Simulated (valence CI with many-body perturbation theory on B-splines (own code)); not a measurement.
# No78+: key properties

Calculated by configuration interaction combined with many-body perturbation theory (CI+MBPT): six valence electrons over a frozen Dirac-Fock core [Ar], radial functions for each j: 7 s, 7 p, 8 d, 6 f, 4 g, 1 h, with the one-electron correlation potential Σ1, the two-electron term Σ2, the three-electron term Σ3, Breit, model QED; selected CI, second order for the rest, scaled by the run's own slope (own B-spline code, finite nucleus).

The last digits are not significant, and no measured levels were compared; by estimate large intervals hold to a few tenths of a per cent, small ones and those within an open d or f shell to about a per cent. Among the levels kept, up to 410 cm⁻¹ of a level comes from second order outside the variational space, and about a tenth of that is noise between levels of different J, which matters for small intervals. Only levels of the ground parity were solved; by the run's estimate the other parity begins above the list, which can be wrong where configurations are misplaced.

Levels are named by their leading jj configuration (3d3/2^4 stands for four electrons in 3d with j = 3/2), which in mixed levels can hold well under half, so a name can repeat and another be missing.

Rates and lifetimes use the calculated energies. Strong lines usually hold to 10 to 20 %, long lifetimes can be off by a factor of two.

Problem. What is the ground level?

Solution. (3d3/2^4 3d5/2^2) J=4, composition 43 % 3d6 3F + 22 % 3d6 5D + 17 % 3d6 1G, g = 1.191.

Problem. Name the longest-lived excited levels whose lifetime is computed, and their main decay.

Solution. (3d3/2^4 3d5/2^2) J=2 at 109920 cm⁻¹ lives 11.2 s, mostly by E2 to (3d3/2^4 3d5/2^2) J=4; (3d3/2^4 3d5/2^2) J=0 at 370280 cm⁻¹ lives 38.3 ms, mostly by E2 to (3d3/2^4 3d5/2^2) J=2; (3d3/2^3 3d5/2^3) J=6 at 2564900 cm⁻¹ lives 48.8 μs, mostly by E2 to (3d3/2^4 3d5/2^2) J=4.

Problem. What is the ionisation energy?

Solution. 10469 eV; NIST lists 10470 ± 120 eV (theoretical).

Problem. How well does LS coupling describe the low levels?

Solution. Among the lowest 15 levels the leading LS term, summed over configurations, holds 50 % on average. For single configurations the figures are 50 % in LS and 100 % in jj coupling. Terms mix most in the J = 2 level at 2909900 cm⁻¹, where the leading one holds 32 %.

The calculation behind this took 2.9 min on one thread of Intel Xeon at 2.3 GHz. The host was shared with other jobs, which can slow a run.
